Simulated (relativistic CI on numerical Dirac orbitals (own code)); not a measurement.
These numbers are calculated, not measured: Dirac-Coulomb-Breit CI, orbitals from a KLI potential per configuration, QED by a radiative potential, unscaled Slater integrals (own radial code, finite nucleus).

The strongest absorption lines from the ground level of an ion, among the configurations computed and to levels below about 348 eV (vacuum wavelength in nm, gf): 4.1747 (6.9), 4.2902 (0.14), 4.4095 (0.12), 5.2732 (0.71).

**Question.** Which ion is it?
A. Mc XLII
B. Mc XLIV
C. Bh XXXVI
D. Mc XLVI

**Answer.** B. Mc XLIV has 72 electrons and the ground level 5s²5p⁶5d⁴ ³P0; the strongest line goes to 5s²5p⁶5d³5f ³D°1. The pattern of lines fixes the number of electrons, and along that sequence the line energies rise steadily with the charge (about as its square where n changes within one kind of shell, about linearly where n is kept but much faster in heavy ions where fine structure, which grows about as Z⁴, sets the gap, and irregularly where shells cross), which fixes Z. Configurations outside the model, such as inner-shell arrays, can give stronger lines. At this charge energies of transitions that change n are usually good to better than 1 %, and those within a shell (Δn = 0) to a few per cent.

LS names give the leading component of a level, which can be under half, so a name can repeat, a term be missing and a line seem to break the LS rules.

The calculation behind this took 1.5 s on one thread of Intel Xeon 6975P-C (Granite Rapids). The host was shared with other jobs.
